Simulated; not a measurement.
The program was given this input:
Input:
```yaml
crystal:
  periodic: [false, false, false]
  atoms:
    - {symbol: P, position_ang: [-0.98076122, -0.36153615, 0.71393059]}
    - {symbol: P, position_ang: [1.10602635, 0.17193045, 0.60735140]}
    - {symbol: H, position_ang: [-1.48335608, 0.96939625, 0.35445768]}
    - {symbol: H, position_ang: [-1.14664145, -0.47713182, -1.04036747]}
    - {symbol: H, position_ang: [1.52586490, -1.14736009, 0.14141642]}
    - {symbol: H, position_ang: [1.30041848, 0.87200924, -0.63094954]}
basis:
  gaussian:
    orbitals: STO-3G
hamiltonian:
  xc: pbe0
total_charge: -1
magnetization: {spin_polarized: true, initial_magnetization: 1}
relax: {}
```

What does this run give for the <S^2>, Mulliken (on the basis functions themselves) charges in atom order, number of basis functions, total energy at the end of the optimisation?


```yaml
"<S^2>": 0.751
Mulliken (on the basis functions themselves) charges in atom order: P1 -0.19, P2 0.04, H3 -0.19, H4 -0.36, H5 -0.16, H6 -0.15
number_of_basis_functions: 22
total_energy_at_the_end_of_the_optimisation: -676.823186 Ha
```

The optimisation ends with the bond between P1 and H4 strongly stretched, far longer than the other P–H bonds, so these values aren't those of an intact diphosphane framework. A gas-phase anion may not be bound at this level; its values then depend on the basis.
